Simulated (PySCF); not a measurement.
**Finite-field polarisability of Ar+ (argon, charge +1)**

[Ne] 3s2 3p5, 2P determinant. Computed with PySCF 2.14 in aug-cc-pV(T+d)Z with one added diffuse shell each of s, p, d, f type (7s6p5d3f, 71 functions), with no relativity, point nucleus. Frozen: [Ne]. Energy changes in a uniform field (μhartree):

| axis | F (au) | HF | MP2 | CCSD | CCSD(T) |
| --- | --- | --- | --- | --- | --- |
| x | 0.0055 | -101.314 | -101.922 | -101.542 | -101.726 |
| x | 0.011 | -405.304 | -407.745 | -406.225 | -406.960 |
| y | 0.0054 | -100.009 | -101.283 | -101.008 | -101.274 |
| y | 0.0108 | -400.121 | -405.226 | -404.124 | -405.189 |

By symmetry the remaining axis equals y.

Problem. Derive α along x at CCSD(T) from the two fields.

Solution. With ΔE = −αF²/2 − γF⁴/24, α = −(16 ΔE(F) − ΔE(2F))/(6F²) = 6.725 bohr³.

Problem. And the mean polarisability at each level?

Solution. The components xx, yy, zz at CCSD(T) are 6.725, 6.946, 6.946, the third axis being equal by symmetry to one of the two computed. Means: HF 6.805, MP2 6.877, CCSD 6.856, CCSD(T) 6.872 bohr³.
